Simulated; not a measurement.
Reaction (redistribution): `[CH3][SnH]1[CH2][O]1` + `[NH2][AlH][Br]` → `[CH2]1[O][SnH2]1` + `[CH3][Al]([NH2])[Br]`

Calculated with an electronic-structure code (gas phase, PBE0-D4/def2-TZVP geometries, no zero-point term in ΔE). CCSD(T)/CBS adds triple-zeta CCSD(T) − MP2 to the extrapolated MP2 energy (def2 sets, frozen cores). Functionals use def2-TZVPP. B3LYP here is the variant with VWN-RPA as its local correlation; programs differ in this. def2 core potentials past Kr. For Br, Sn outer-core shells are correlated without core-valence functions, which leaves a few kJ/mol of doubt a bond. Scalar relativity is left out up to krypton. Each species was taken in one conformer, which may not be the lowest.

`[CH3][SnH]1[CH2][O]1`:

Cartesian coordinates in Å:
```
C -0.170 -0.845 -1.568
Sn -0.565 0.674 -0.111
C 0.186 0.323 1.903
O 1.221 0.450 1.089
H 0.793 -0.641 -2.036
H -0.142 -1.816 -1.074
H -0.954 -0.846 -2.325
H -0.235 2.233 -0.747
H -0.054 1.141 2.594
H -0.081 -0.673 2.274
```

`[NH2][AlH][Br]`:

```xyz
6

N     0.022    0.998   -0.113
Al   -0.170   -0.746   -0.033
Br    1.302   -1.896    1.236
H    -0.574    1.611   -0.646
H     0.738    1.522    0.363
H    -1.317   -1.489   -0.808
```

`[CH2]1[O][SnH2]1`:

```xyz
7

C     1.003   -0.195    0.474
O     0.075   -1.106    0.488
Sn   -0.768    0.644   -0.568
H     1.213    0.385    1.382
H     1.843   -0.283   -0.226
H    -1.210   -0.223   -1.980
H    -2.155    0.778    0.431
```

`[CH3][Al]([NH2])[Br]`:

```xyz
9

C     0.006    0.065   -1.516
Al   -0.468   -0.105    0.355
N     0.681    0.064    1.677
Br   -2.605   -0.550    0.968
H    -0.590    0.844   -1.998
H     1.062    0.312   -1.650
H    -0.195   -0.867   -2.052
H     1.662    0.261    1.565
H     0.446   -0.024    2.652
```

**Question.** Is it downhill or uphill in electronic energy at CCSD(T)/CBS, and by how much? (Best estimate.)

**Answer.** Computed: Downhill: ΔE = -0.10 eV.

**Question.** What do these levels give: PBE-D4, ωB97X-V, ωB97M-V, PBE0, B3LYP, HF/def2-TZVPP, MP2/def2-TZVPP, SCS-MP2/def2-TZVPP, SCS-MP2/def2-QZVPP, HF/CBS(def2), MP2/CBS(def2), CCSD/CBS(def2)? (An estimate is asked.)

**Answer.** The program gave: PBE-D4 -0.22, ωB97X-V -0.18, ωB97M-V -0.22, PBE0 -0.21, B3LYP -0.23, HF/def2-TZVPP -0.21, MP2/def2-TZVPP -0.10, SCS-MP2/def2-TZVPP -0.10, SCS-MP2/def2-QZVPP -0.08, HF/CBS(def2) -0.20, MP2/CBS(def2) -0.06, CCSD/CBS(def2) -0.12 eV.

Largest T1 diagnostic among the species: 0.019.

In def2-TZVPP, CCSD(T) changes the Hartree–Fock value by +0.07 eV (the triples alone add +0.01 eV) and MP2 changes it by +0.11 eV.

Wall-clock times of runs on species here (6 to 10 atoms): PBE-D4/def2-TZVPP single point (4 runs), 1.1 to 2.2 s each; wB97X-V/def2-TZVPP single point (4 runs), 3.3 to 7.5 s each; B97M-V/def2-TZVPP single point (3 runs), 4.2 to 10 s each; MP2/def2-QZVPP single point (4 runs), 10 to 19 s each; PBE0-D4/def2-TZVP relaxation (4 runs), 13 to 49 s each; PBE0-D4/def2-TZVP vibrational analysis (3 runs), 62 to 80 s each. They ran on 2 to 4 threads of Arm Neoverse V1 (where recorded). Some hosts were shared, and the program was a development build.
